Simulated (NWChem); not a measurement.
```
                  SMILES          formula  geometry optimised at
-  ---------------------  ---------------  ---------------------
A           [OH][Pb][SH]  PbH2SO, singlet          PBE0/def2-SVP
B  [Ga]([NH2])([NH2])[F]          GaN2H4F          PBE0/def2-SVP
C                 O[Si]S  SiH2SO, singlet          PBE0/def2-SVP
D                 NB(N)F           BN2H4F          PBE0/def2-SVP
```

Q: Rank by lowest singlet excitation energy, lowest first, as NWChem gives it at B3LYP/def2-SVPD, TDA; def2 core potentials past Kr. Flexible species stand in one conformer each, which need not be the lowest.

A: A (3.80 eV), C (4.39 eV), B (5.14 eV), D (5.92 eV)
